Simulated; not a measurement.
**Ligand exchange: C4H3F3 + BHBr2 → C4H4F2 + BBr2F**

Species: C4H3F3 `FCC#CC(F)F`, singlet; BHBr2 `BrBBr`, singlet; C4H4F2 `FCC#CCF`, singlet; BBr2F (dibromofluoroborane) `FB(Br)Br`, singlet. The partners trade F for H: C–F and B–H bonds give way to C–H and B–F.

Shapes, held fixed at every level: PBE0-D4/def2-TZVP. Programs: an electronic-structure code. The zero-point and thermal change to 298 K, harmonic and unscaled (PBE0-D4/def2-TZVP), is +5.0 kJ/mol.

Estimate ΔH(298 K) of this reaction.

The highest level, CCSD(T)/def2-TZVPP, gives ΔH(298 K) = -177.5 kJ/mol; the levels span -183.3 to -175.9. The column of differences is taken from that level and isn't an error. No measured value is set beside it here. Relativity is left out for Br. Outer-core shells of Br are correlated in most correlated rows, in sets that cover them unevenly. Core time is wall time times threads, on shared x86 and Arm servers, and rough.

```csv
level,kind,ΔH(298 K) (kJ/mol),less CCSD(T)/def2-TZVPP,core time (sum over the molecules)
HF/def2-TZVPP,Hartree–Fock,-178.5,-1.0,–
r2SCAN-D4/def2-TZVPP,meta-GGA,-180.8,-3.3,44 s
B3LYP-D4/def2-TZVPP,global hybrid,-181.7,-4.2,44 s
BHLYP-D4/def2-TZVPP,global hybrid,-183.3,-5.8,31 s
r2SCAN0-D4/def2-TZVPP,global hybrid,-182.2,-4.7,49 s
CCSD(T)/def2-SVP,coupled cluster or CI,-175.9,+1.6,80 s
CCSD/def2-SVP,coupled cluster or CI,-177.0,+0.5,–
CCSD(T)/def2-TZVPP,coupled cluster or CI,-177.5,0.0,27 min
```

Time and hardware: 28 timed runs behind this (inputs of 4 to 10 atoms) took 0.95 s to 5.7 min of wall time each (median 3.6 s), on 4 threads of various Arm Neoverse and Intel Xeon processors. The hosts were shared with other jobs. The program was a development build.
